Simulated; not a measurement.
Q: The mean radii <r> (bohr) of the occupied orbitals of an atom or ion are listed with their occupations. Calculated with a radial shooting solver on a logarithmic mesh with Libxc functionals: scalar-relativistic Kohn-Sham, BLYP, spin-polarised, spherical densities, finite nucleus; Fermi nuclear charge, rms radius of each element as measured or else 0.836 A^(1/3) + 0.57 fm.

orbital  occ.      <r>
1s up       1  0.01366
1s down     1  0.01366
2s up       1  0.05733
2s down     1  0.05733
2p up       3  0.05340
2p down     3  0.05340
3s up       1   0.1479
3s down     1   0.1479
3p up       3   0.1521
3p down     3   0.1521
3d up       5   0.1383
3d down     5   0.1383
4s up       1   0.3203
4s down     1   0.3203
4p up       3   0.3450
4p down     3   0.3450
4d up       5   0.3580
4d down     5   0.3580
4f up       7   0.3546
4f down     7   0.3545
5s up       1   0.6676
5s down     1   0.6667
5p up       3   0.7518
5p down     3   0.7502
5d up       5   0.8838
5d down     5   0.8799
6s up       1    1.450
6s down     1    1.451
6p up       3    1.746
6p down     1    1.767
5f up       3    1.362
6d up       1    2.482
7s up       1    3.312
7s down     1    3.408
6f up       2    9.620

Name the element and its charge. Open shells, if any, are filled with parallel spins first.

A: Z = 92, uranium, charge 0: U in [Hg] 5f3 6p4 6d1 7s2 6f2. The 1s radius gives Z: for a bare nucleus <r> = (2 gamma + 1)/(2Z) with gamma = sqrt(1 - (Z/c)^2), 0.01349 bohr for Z = 92, and screening makes it slightly larger (0.01366 here). The occupations add up to 92, and the charge is Z minus that.

Timing: the calculation behind this took 0.32 s (wall time) on one thread (processor not recorded).
